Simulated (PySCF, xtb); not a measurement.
Si(F)2(Cl)(vinyl) (C₂H₃ClF₂Si), SMILES C=C[Si](F)(F)Cl.

xtb with GFN2-xTB at its own geometry gives an orbital gap of 4.71 eV and a dipole moment of 2.62 D.

The structure is a stationary point at B3LYP-D3(BJ)/def2-SVP. The values are those of a single conformer.

What does PBE/def2-TZVP (PySCF) give? (Estimate from the structure and the level; the computed values follow.)

gap 5.31 eV (levels -7.62 and -2.30 eV), dipole 2.48 D.
